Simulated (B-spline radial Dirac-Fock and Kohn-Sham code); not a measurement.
## Magnetic form factor of the 3d shell of Rf⁷⁸⁺

System: the Rf⁷⁸⁺ ion, configuration [Ar] 3d8 (predicted ground configuration).

The computed values come from a B-spline atomic structure program: Dirac-Fock densities. ⟨j_K⟩ is the integral of the 3d radial density with the spherical Bessel function j_K(4πsr), s = sin θ/λ.

```csv
s (Å⁻¹),⟨j0⟩,⟨j2⟩,⟨j4⟩
0,1.0000,0.0000,0.0000
0.07,0.9995,0.0002,0.0000
0.08,0.9993,0.0003,0.0000
0.1,0.9989,0.0004,0.0000
0.12,0.9984,0.0006,0.0000
0.15,0.9975,0.0010,0.0000
0.18,0.9964,0.0014,0.0000
0.22,0.9947,0.0021,0.0000
0.26,0.9926,0.0030,0.0000
0.32,0.9888,0.0045,0.0000
0.39,0.9834,0.0066,0.0000
0.47,0.9760,0.0095,0.0000
0.57,0.9649,0.0139,0.0001
0.68,0.9505,0.0196,0.0002
0.83,0.9271,0.0287,0.0003
1,0.8960,0.0406,0.0007
1.21,0.8515,0.0574,0.0015
1.47,0.7888,0.0802,0.0031
```

Radial moments of the shell: ⟨r²⟩ = 0.01491, ⟨r⁴⟩ = 0.0003743, ⟨r⁶⟩ = 1.421e-05 in powers of bohr.
